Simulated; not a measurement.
Reactions of AlClH$_{4}$O$_{2}$Si, SMILES `[OH][Al]([Cl])[O][SiH3]`.

Gas-phase electronic energies from the program, PBE0-D4/def2-TZVP geometries. CBS: MP2 limit from def2 TZ/QZ plus the TZ coupled-cluster correction, frozen cores. This one scheme is used for every species. DFT in def2-TZVPP. B3LYP here is the variant with VWN-RPA as its local correlation; programs differ in this. Elements past krypton have def2 core potentials. For Br, In outer-core shells are correlated without core-valence functions, which leaves a few kJ/mol of doubt a bond. Scalar relativity is left out up to krypton. Each species was taken in one conformer, which may not be the lowest.

```
                                                                                              reaction  CCSD(T)/CBS(def2) (kcal/mol)
                     `[OH][Al]([Cl])[O][SiH3]` + `N[SiH2]C=O` → `N[SiH2][Al]([OH])[Cl]` + `O=CO[SiH3]`                          27.5
                        `[OH][Al]([Cl])[O][SiH3]` + `OB[SiH3]` → `[OH][AlH][Cl]` + `OB([SiH3])O[SiH3]`                           3.1
                                            `[OH][Al]([Cl])[O][SiH3]` + H₂ → `[OH][AlH][Cl]` + silanol                          32.2
                 `[OH][Al]([Cl])[O][SiH3]` + `C[SiH](C)Br` → `[OH][Al]([Cl])[Br]` + `C[SiH](C)O[SiH3]`                          -2.8
                          `[OH][Al]([Cl])[O][SiH3]` + `[SiH]S` → `[OH][Al]([SH])[O][SiH3]` + `[SiH]Cl`                             ?
                  `[OH][Al]([Cl])[O][SiH3]` + `S[SiH]1CO1` → `[SiH3]S[SiH]1CO1` + `[OH][Al]([OH])[Cl]`                             ?
   `[OH][Al]([Cl])[O][SiH3]` + `[OH][In]([OH])[SH]` → `[OH][Al]([SH])[Cl]` + `[OH][In]([OH])[O][SiH3]`                          22.1
`[OH][Al]([Cl])[O][SiH3]` + `O[Si](F)(Cl)O[SiH3]` → `F[Si](Cl)(O[SiH3])O[SiH3]` + `[OH][Al]([OH])[Cl]`                           0.0
                                     `[OH][Al]([Cl])[O][SiH3]` + HBr → `[OH][Al]([Br])[O][SiH3]` + HCl                          -0.2
                 `[OH][Al]([Cl])[O][SiH3]` + `CO[SiH](C)C` → `C[SiH](C)O[SiH3]` + `C[O][Al]([OH])[Cl]`                             ?
```

**Question.** Fill in the missing values. (Estimate.)

**Answer.** Computed: `[OH][Al]([Cl])[O][SiH3]` + `[SiH]S` → `[OH][Al]([SH])[O][SiH3]` + `[SiH]Cl`: +10.4 kcal/mol; `[OH][Al]([Cl])[O][SiH3]` + `S[SiH]1CO1` → `[SiH3]S[SiH]1CO1` + `[OH][Al]([OH])[Cl]`: +10.8 kcal/mol; `[OH][Al]([Cl])[O][SiH3]` + `CO[SiH](C)C` → `C[SiH](C)O[SiH3]` + `C[O][Al]([OH])[Cl]`: +1.7 kcal/mol.

Largest T1 diagnostic: 0.016, for `[SiH]S`.

Wall-clock times of runs on species here (2 to 15 atoms): PBE0-D4/def2-TZVPP single point (28 runs), 0.05 to 11 s each on 2 to 4 threads, plus one NVIDIA H100 GPU for 3 of the runs; PBE0-D4/def2-TZVP relaxation (28 runs), 0.15 s to 4.3 min each on 2 to 4 threads, plus one NVIDIA H100 GPU for 3 of the runs; CCSD(T)/def2-TZVPP single point (28 runs), 0.1 s to 10 min each on 2 to 4 threads, plus one NVIDIA H100 GPU for 4 of the runs; PBE0-D4/def2-TZVP vibrational analysis (22 runs), 0.15 s to 3.8 min each on 2 to 4 threads. They ran on various AMD EPYC, Arm Neoverse and Intel Xeon processors (where recorded). Some hosts and some GPUs were shared, and the program was a development build.
